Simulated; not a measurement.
Po I, 84 electrons, occupied as [Hg] 6p4.

Calculated with a radial shooting solver on a logarithmic mesh with Libxc functionals: scalar-relativistic Kohn-Sham, SCAN, spin-unpolarised, spherical densities, finite nucleus; meta-GGA in the generalised Kohn-Sham scheme; Fermi nuclear charge, rms radius 5.5628 fm.

Energy parts (hartree):
part                       energy
total                 -22188.8490
kinetic                25240.3682
electron-nucleus      -55514.3806
Hartree                 8489.4844
exchange-correlation    -404.3210

Orbitals (lengths in bohr, moments of r in powers of bohr; <r^-3> diverges for s and p1/2; r(max) is where P^2 peaks):
[
 {"orbital": "1s", "occ.": "2", "eigenvalue (hartree)": "-3429.422", "r(max)": "0.009479", "<1/r>": "105.2", "<r^-3>": "-", "<r^4>": "3.138e-07"},
 {"orbital": "2s", "occ.": "2", "eigenvalue (hartree)": "-620.1235", "r(max)": "0.05521", "<1/r>": "24.75", "<r^-3>": "-", "<r^4>": "0.00004476"},
 {"orbital": "2p", "occ.": "6", "eigenvalue (hartree)": "-528.9746", "r(max)": "0.04622", "<1/r>": "21.54", "<r^-3>": "32590", "<r^4>": "0.00003779"},
 {"orbital": "3s", "occ.": "2", "eigenvalue (hartree)": "-151.0219", "r(max)": "0.1556", "<1/r>": "9.174", "<r^-3>": "-", "<r^4>": "0.001595"},
 {"orbital": "3p", "occ.": "6", "eigenvalue (hartree)": "-124.9374", "r(max)": "0.1563", "<1/r>": "8.246", "<r^-3>": "7637", "<r^4>": "0.001804"},
 {"orbital": "3d", "occ.": "10", "eigenvalue (hartree)": "-99.04574", "r(max)": "0.1277", "<1/r>": "7.714", "<r^-3>": "910.0", "<r^4>": "0.001391"},
 {"orbital": "4s", "occ.": "2", "eigenvalue (hartree)": "-35.38573", "r(max)": "0.3496", "<1/r>": "3.956", "<r^-3>": "-", "<r^4>": "0.03420"},
 {"orbital": "4p", "occ.": "6", "eigenvalue (hartree)": "-26.80367", "r(max)": "0.3694", "<1/r>": "3.548", "<r^-3>": "1902", "<r^4>": "0.04613"},
 {"orbital": "4d", "occ.": "10", "eigenvalue (hartree)": "-17.07029", "r(max)": "0.3748", "<1/r>": "3.194", "<r^-3>": "202.4", "<r^4>": "0.06126"},
 {"orbital": "4f", "occ.": "14", "eigenvalue (hartree)": "-6.42843", "r(max)": "0.3351", "<1/r>": "2.813", "<r^-3>": "42.08", "<r^4>": "0.09170"},
 {"orbital": "5s", "occ.": "2", "eigenvalue (hartree)": "-6.42629", "r(max)": "0.7533", "<1/r>": "1.685", "<r^-3>": "-", "<r^4>": "0.7739"},
 {"orbital": "5p", "occ.": "6", "eigenvalue (hartree)": "-3.98944", "r(max)": "0.8404", "<1/r>": "1.451", "<r^-3>": "371.3", "<r^4>": "1.341"},
 {"orbital": "5d", "occ.": "10", "eigenvalue (hartree)": "-1.24744", "r(max)": "0.9930", "<1/r>": "1.119", "<r^-3>": "27.56", "<r^4>": "4.210"},
 {"orbital": "6s", "occ.": "2", "eigenvalue (hartree)": "-0.63695", "r(max)": "1.780", "<1/r>": "0.6231", "<r^-3>": "-", "<r^4>": "36.10"},
 {"orbital": "6p", "occ.": "4", "eigenvalue (hartree)": "-0.21344", "r(max)": "2.319", "<1/r>": "0.4535", "<r^-3>": "32.63", "<r^4>": "137.6"}
]

The highest occupied level is 6p at -5.808 eV. For comparison, the ionisation energy in NIST's Atomic Spectra Database is 8.418 eV (measured). In exact Kohn-Sham theory the highest level is minus the ionisation energy, but local and semilocal functionals leave it too shallow, through self-interaction and a potential that decays too fast; potentials with the right tail come closer. The density falls to 0.001 e/bohr^3 at r = 4.72 bohr. The electron density at the nucleus is 3.486e+06 e/bohr^3 (large components only).

Beside tabulated values, note that spin-unpolarised runs miss the spin-polarisation part of the exchange energy of open shells, and scalar-relativistic runs lack spin-orbit coupling.

Time and hardware: the calculation behind this took 0.17 s of wall time on one thread (processor not recorded).
